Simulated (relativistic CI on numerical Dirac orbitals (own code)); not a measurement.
# One change at a time: At²⁹⁺

Base calculation: Dirac-Coulomb-Breit CI, orbitals from a KLI potential per configuration, a model potential for QED, unscaled Slater integrals.

CI space (outside the closed core [Ar] 3d10): 4s2 4p6 4d10 4f10, 4s2 4p6 4d10 4f9 5s, 4s2 4p6 4d9 4f11, 4s2 4p6 4d10 4f8 5s2, 4s2 4p6 4d10 4f9 5p, 4s2 4p6 4d8 4f12, 4s2 4p6 4d10 4f8 5s 5p, 4s2 4p5 4d10 4f11, 4s2 4p6 4d9 4f10 5s, 4s 4p6 4d10 4f11, 4s2 4p6 4d10 4f9 6s, 4s2 4p4 4d10 4f12, 4p6 4d10 4f12, 4s 4p6 4d9 4f12, 4s 4p5 4d10 4f12. Levels of other configurations are missing.

Variants: (1) P86 correlation estimate; (2) QED terms removed; (3) non-relativistic limit. Shifts of the energy above 4s2 4p6 4d10 4f10 5I_8, in cm⁻¹, for the lowest level and the first level of each name with at least 55 % of one term (blank where a level changes its place among those of its configuration and J or its character, or is not in the variant):

```tsv
Level	Base	Δ(1)	Δ(2)	Δ(3)
4s2 4p6 4d10 4f10 5I_8	0.0	0.0	0.0	0.0
4s2 4p6 4d10 4f10 5I_7	48101.3	0.0	-200.7	-48101.3
4s2 4p6 4d10 4f10 5G_6	88182.5	+1.1	-205.6	
4s2 4p6 4d10 4f10 5F_3	93784.8	+1.7	-198.6	-57691.8
4s2 4p6 4d10 4f10 3L_9	103410.0	-0.3	-181.1	-35244.4
4s2 4p6 4d10 4f10 3M_10	121980.1	-0.6	-194.0	-39760.3
4s2 4p6 4d10 4f10 3P_0	137385.3	+3.4	-167.9	-67993.3
4s2 4p6 4d10 4f10 3P_1	147117.7	+2.4	-321.9	
4s2 4p6 4d10 4f10 5G_4	162875.3	+2.0	-392.9	
4s2 4p6 4d10 4f10 5D_1	168027.2	+2.8	-303.9	
4s2 4p6 4d10 4f10 3M_9	170096.2	-0.5	-392.1	-87876.3
4s2 4p6 4d10 4f10 3H_5	176087.0	+2.4	-255.6
```

At this charge energies of transitions that change n are usually good to better than 1 %, and those within a shell (Δn = 0) to a few per cent. Terms inside the open d or f shell come out 10 to 20 % too wide with unscaled integrals.

Ionisation energy from the two ground configurations alone: base 1059 eV; P86 correlation estimate 1061.14 eV. The NIST ASD value (theoretical) is 1050 eV.

LS names give the leading component of a level, which can be under half, so a name can repeat, a term be missing and a line seem to break the LS rules.

Cost: 4 timed runs behind this took 13 to 16 s of wall time each, on one thread (processor not recorded).
